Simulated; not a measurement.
The numbers below are computed, except where a source is named.
Question: Cm90+, configuration [He] 2s2 2p2. Level of theory: non-relativistic Kohn-Sham, LDA (Slater exchange, Perdew-Wang correlation), spin-unpolarised, spherical densities, point nucleus; relativity is left out, which matters for an element this heavy (a radial shooting solver on a logarithmic mesh with Libxc functionals). Some entries of the table are withheld. Estimate them.

orbital,occ.,eigenvalue (eV),r(max) (bohr),<r> (bohr)
1s,2,(1),(2),(3)
2s,2,(4),0.05553,(5)
2p,2,-28701.20,0.04275,(6)

Answer: 
(1) 1s eigenvalue (eV): -120824.8
(2) 1s r(max) (bohr): 0.01045
(3) 1s <r> (bohr): 0.01572
(4) 2s eigenvalue (eV): -28994.88
(5) 2s <r> (bohr): 0.06392
(6) 2p <r> (bohr): 0.05362

Cost: the run behind this took 0.03 s (wall time) on one thread (processor not recorded).
